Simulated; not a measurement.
Total energies of Cu(ox)(H2O)2 (C2H4CuO6) from the program at PBE-D4/def2-TZVP, gas phase (1 Eh = 27.2114 eV = 2625.5 kJ/mol). The reference geometry is relaxed at PBE-D4/def2-SVP.

```csv
state,geometry,energy (Eh)
charge 0 doublet,reference,-2169.98963
charge 1 triplet,reference,-2169.67123
charge -1 singlet,reference,-2170.06700
free Cu atom (doublet),–,-1640.24447
free O atom (triplet),–,-75.00967
free C atom (triplet),–,-37.79597
free H atom (doublet),–,-0.49962
```

**Question.** Work out the vertical ionisation energy to the triplet.

**Answer.** E(charge 1 triplet) − E(charge 0 doublet) = -2169.67123 − (-2169.98963) = 0.31840 Eh = 8.66 eV. For comparison, −ε of the highest occupied level of the spin that leaves is 5.30 eV at this level, 3.36 eV less.

**Question.** Work out the vertical electron affinity, to the singlet.

**Answer.** E(charge 0 doublet) − E(charge -1 singlet) = -2169.98963 − (-2170.06700) = 0.07737 Eh = 2.11 eV. The basis lacks diffuse functions, which makes affinities too small.

**Question.** Give the fundamental gap IE − EA, the Mulliken electronegativity (IE + EA)/2 and the hardness (IE − EA)/2.

**Answer.** From the values in Eh: IE − EA = 0.31840 − 0.07737 = 0.24103 Eh = 6.56 eV; (IE + EA)/2 = 5.38 eV; (IE − EA)/2 = 3.28 eV.

**Question.** What is the binding energy per atom against free atoms?

**Answer.** Atoms: 1 × (-1640.24447) + 6 × (-75.00967) + 2 × (-37.79597) + 4 × (-0.49962) = -2167.89291 Eh. Binding: -2167.89291 − (-2169.98963) = 2.09672 Eh = 57.05 eV, or 4.39 eV for each of 13 atoms (no zero-point energy, no counterpoise term).

At PBE-D4/def2-TZVP the gap within one spin of the charge 1 triplet nearly closes, so an electron or hole may be smeared out by delocalisation error. At PBE-D4/def2-TZVP the highest occupied level of the charge -1 singlet lies above zero (up to 0.72 eV). By energy differences its removal costs 2.11 eV (vertical, to the charge 0 doublet, at PBE-D4/def2-TZVP), and other spins of that charge weren't run; self-interaction error and the lack of diffuse functions both raise the level.

Timing: 3 timed runs behind this (PBE-D4/def2-TZVP single point; inputs of 13 atoms) needed 1.6 to 7 s of wall time each, on 4 threads of AMD EPYC 9R45. Launch command: `dft run in.yaml --threads 4 --pin off --events-out ev --progress --plain --max-ram 6963MiB`. The hosts were shared, and the program was a development build.
